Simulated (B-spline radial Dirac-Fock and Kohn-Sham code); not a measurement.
**How the binding energies of Es³²⁺ add up**

System: einsteinium as Es³²⁺, [Kr] 4d10 4f14 5s2 5p5; nuclear rms radius 5.8505 fm (A = 252).

Calculated with a B-spline atomic structure program, using Dirac-Fock ΔSCF + Breit + QED. Correlation energy is missing from these numbers. Energies are counted from the vacuum level. Subshells whose hole state is unreliable or did not converge are left out.

All terms are in eV, carry their sign (relaxation lowers the binding energy) and add up to the binding energy; ⟨r⟩ is the mean radius of the orbital in the initial state.

| subshell | −ε (Koopmans) | relaxation | Breit | QED | binding energy | ⟨r⟩ (bohr) |
| --- | --- | --- | --- | --- | --- | --- |
| K | 140445.6 | -95.30 | -622.91 | -333.72 | 139393.6 | 0.012 |
| L1 | 27978.6 | -50.73 | -80.79 | -58.05 | 27789.0 | 0.050 |
| L2 | 27060.0 | -57.05 | -133.53 | -6.80 | 26862.6 | 0.040 |
| L3 | 21503.7 | -49.44 | -66.91 | -8.08 | 21379.3 | 0.051 |
| M1 | 8020.3 | -23.42 | -16.89 | -13.64 | 7966.4 | 0.131 |
| M2 | 7601.2 | -25.12 | -28.05 | -2.02 | 7546.0 | 0.123 |
| M3 | 6281.0 | -21.19 | -13.30 | -2.25 | 6244.3 | 0.143 |
| M4 | 5634.4 | -24.93 | -12.28 | 0.88 | 5598.1 | 0.123 |
| M5 | 5380.2 | -23.68 | -8.28 | 0.27 | 5348.6 | 0.128 |
| N1 | 2845.9 | -6.18 | -4.45 | -3.77 | 2831.5 | 0.282 |
| N2 | 2650.4 | -6.41 | -7.30 | -0.48 | 2636.2 | 0.279 |
| N4 | 1976.1 | -5.31 | -2.59 | 0.27 | 1968.5 | 0.308 |
| N5 | 1909.6 | -4.87 | -1.57 | 0.11 | 1903.3 | 0.318 |
| N6 | 1508.6 | -5.86 | -0.64 | 0.27 | 1502.4 | 0.299 |
| N7 | 1490.2 | -5.60 | -0.16 | 0.20 | 1484.7 | 0.304 |
| O1 | 1297.7 | -0.74 | -1.44 | -1.17 | 1294.3 | 0.546 |
| O2,3 | 1132.6 | -0.62 | -1.40 | -0.16 | 1130.4 | 0.610 |

For the deepest level, K (1s), the Breit terms make up -0.447 % of the binding energy, QED -0.239 % and orbital relaxation -0.068 %.

Spin-orbit splittings: 2p 5483.3 eV, 3p 1301.8 eV, 3d 249.5 eV, 4d 65.22 eV, 4f 17.76 eV.

Going to the tabulated ground configuration of the next ion removes an electron from O2,3 (5p), computed at 1130.4 eV. NIST lists 1100 ± 50 eV as the ionisation energy of this species (theoretical), -30.42 eV from the computed value, within the stated uncertainty.
